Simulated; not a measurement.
Program: an electronic-structure code.

Input file:

```yaml
crystal:
  lattice:
    - [10.04, 0.0, 0.0]
    - [0.0, 10.04, 0.0]
    - [0.0, 0.0, 10.04]
  atoms:
    - { symbol: Ba, position: [0.00697821, -0.0001857, -0.00524792] }
    - { symbol: Ba, position: [0.49281478, -0.00018718, -0.00532326] }
    - { symbol: Ba, position: [0.00912861, 0.49974709, 0.01196714] }
    - { symbol: Ba, position: [-0.0107933, -0.00025776, 0.51041398] }
    - { symbol: Ba, position: [0.24992694, 0.26224989, 0.27050715] }
    - { symbol: Ba, position: [0.49065608, 0.49974639, 0.01192189] }
    - { symbol: Ba, position: [0.51054824, -0.00025783, 0.51044109] }
    - { symbol: Ba, position: [0.74985088, 0.23898747, 0.23945597] }
    - { symbol: Ba, position: [0.01266561, 0.49987228, 0.47882495] }
    - { symbol: Ba, position: [0.24992414, 0.73732657, 0.27032857] }
    - { symbol: Ba, position: [0.24985464, 0.25873583, 0.73853566] }
    - { symbol: Ba, position: [0.48707498, 0.49986967, 0.47892131] }
    - { symbol: Ba, position: [0.74985106, 0.76058695, 0.23940748] }
    - { symbol: Ba, position: [0.74988905, 0.25718298, 0.75500793] }
    - { symbol: Ba, position: [0.24985376, 0.74090304, 0.73862002] }
    - { symbol: Ba, position: [0.749888, 0.74246228, 0.75513849] }
    - { symbol: C, position: [0.24989841, 0.49983912, 0.37412186] }
basis:
  ecutwfc: 420.0
kpoints:
  mp_grid: { grid: [2, 2, 2] }
hamiltonian:
  xc: pbe
scf:
  occupations: { method: gaussian, width: 0.05 }
  lower_state_search: "off"
  max_iter: 70
neb:
  images: 3
  f_tol: 0.05
  max_iterations: 8
  order_check: false
  spring: -5.0
  optimiser: fire
  final_atoms:
    - { symbol: Ba, position: [-0.00564139, 0.00016326, 0.00769476] }
    - { symbol: Ba, position: [0.51107057, 0.00021228, -0.0114257] }
    - { symbol: Ba, position: [0.01262331, 0.50021671, 0.00974925] }
    - { symbol: Ba, position: [-0.00563959, 0.00016314, 0.49231031] }
    - { symbol: Ba, position: [0.27186072, 0.26188449, 0.25000186] }
    - { symbol: Ba, position: [0.47783952, 0.50010222, 0.01181302] }
    - { symbol: Ba, position: [0.51106994, 0.00021225, 0.51143215] }
    - { symbol: Ba, position: [0.73759142, 0.25980323, 0.25000368] }
    - { symbol: Ba, position: [0.01262399, 0.50021664, 0.49025628] }
    - { symbol: Ba, position: [0.2720289, 0.7384502, 0.25000163] }
    - { symbol: Ba, position: [0.23886529, 0.23870892, 0.75000358] }
    - { symbol: Ba, position: [0.47783688, 0.50010201, 0.48819274] }
    - { symbol: Ba, position: [0.73752893, 0.74050763, 0.2500036] }
    - { symbol: Ba, position: [0.75562202, 0.25792874, 0.75000298] }
    - { symbol: Ba, position: [0.23890527, 0.76166652, 0.75000358] }
    - { symbol: Ba, position: [0.7555101, 0.74235885, 0.75000292] }
    - { symbol: C, position: [0.37474081, 0.50011909, 0.25000208] }
```

Run as:

```bash
$ dft run input.yaml --threads 4 --pin off --max-ram 10240MiB --backend cpu --events-out ev --progress --plain --runs-dir out
```

**Question.** What happens when this is run?

**Answer.** The input was rejected before any iteration.

```
Error: invalid value for `neb.spring`: must be finite and > 0; got -5 eV/Å²
```

The PBE path search behind this (17 atoms in its input) lasted 0.04 s of wall time on 4 threads of AMD EPYC 7R43 (Zen 3). The host was shared, and the program was a development build.
